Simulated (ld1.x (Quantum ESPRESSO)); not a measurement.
# LDA (PZ) TM dataset for berkelium, scalar-relativistic all-electron reference.

Bk, norm-conserving Troullier–Martins (Kleinman–Bylander form), made with ld1.x (Quantum ESPRESSO) 7.5 (LDA (PZ), scalar-relativistic). Core [Xe] 4f14 5d10 5f8, reference 6s2 6p6 6d1 7s2 7p0. Waves: 6s (bound): rc 1.95 bohr; 6d (bound): rc 3.35 bohr; 6p (bound): rc 1.65 bohr. Local part: the p channel. Core correction: a·sin(br)/r model core, default radius (core density twice the valence density).

Occupied shells without a wave of their own: 7s. They enter only through the test configuration that unscreens the potential, and ld1.x also counts them in the model core charge.

All-electron outer shells of the reference configuration (LDA (PZ), scalar-relativistic, ld1.x):

| shell | level (eV) | outermost node (bohr) | outermost maximum (bohr) |
| --- | --- | --- | --- |
| 5d | -126.35 | 0.39 | 0.71 |
| 6s | -58.31 | 0.70 | 1.21 |
| 6p | -26.69 | 0.80 | 1.46 |
| 5f | -7.69 | 0.39 | 0.89 |
| 7s | -4.79 | 1.57 | 3.16 |
| 6d | -2.09 | 0.96 | 2.23 |
| 7p | -1.18 | 2.03 | 4.71 |

(1) Estimate the cutoffs (Ry, on a coarse ladder) from which the occupation-weighted sum of valence levels, in a spherical-Bessel basis at the reference potential, stays within 10 and 1 mRy of its value at 400 Ry.

(2) Does the potential have ghost states?

(3) Tests: 6s2 6p6 6d1 7s1 7p0; 6s2 6p6 6d1 7s0 7p0; 6s2 6p6 6d0 7s0 7p0; 6s2 6p6 6d1.5 7s1.5 7p0; 6s2 6p6 6d0 7s2 7p0; 6s2 6p5 6d1 7s2 7p0; 6s2 6p6 6d2 7s0 7p0. Which has the largest error in its energy relative to the reference configuration, and how large is it?

## Answers

(1) 60 Ry and 90 Ry.

(2) No extra level below or beside the all-electron valence levels (s, d, p, f tested).

(3) 6s2 6p6 6d0 7s0 7p0, with -2454 meV (all-electron minus pseudo) on +39.92 eV.

ld1.x takes every shell without a wave as core, so the model core holds the 7s electrons as well and exchange and correlation see them twice. This cancels in the reference configuration, but the file is broken for other ones, and its errors say nothing about a proper core correction.

Timing: the run behind this took 3.1 s of wall time on one thread (processor not recorded).
